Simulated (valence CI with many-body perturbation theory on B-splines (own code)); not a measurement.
**Which ion has this spectrum?**

A relativistic CI+MBPT calculation for an atom or ion with 71 electrons gives these levels (cm⁻¹):

| J | Parity | E | g |
| --- | --- | --- | --- |
| 3/2 | even | 0 | 0.74 |
| 5/2 | even | 196181 | 1.06 |
| 3/2 | even | 208581 | 1.17 |
| 7/2 | even | 221284 | 1.04 |
| 9/2 | even | 221401 | 1.03 |
| 1/2 | even | 221417 | 1.80 |
| 5/2 | even | 275095 | 1.22 |
| 7/2 | even | 413309 | 1.14 |
| 9/2 | even | 425772 | 1.14 |
| 3/2 | even | 434558 | 1.11 |
| 1/2 | even | 441406 | 1.53 |
| 5/2 | even | 442757 | 1.32 |
| 11/2 | even | 447975 | 1.09 |
| 5/2 | even | 465510 | 1.08 |

The energies are calculated, and their last digits are not significant.

(1) Which is it?
A. No31+
B. Rf33+
C. Lr32+
D. Db34+

Results:

(1) D. Db34+, ground level (5d3/2^3) J=3/2.

The run behind this took 53 s (wall time) on one thread of Intel Xeon at 2.3 GHz. The host was shared with other jobs.
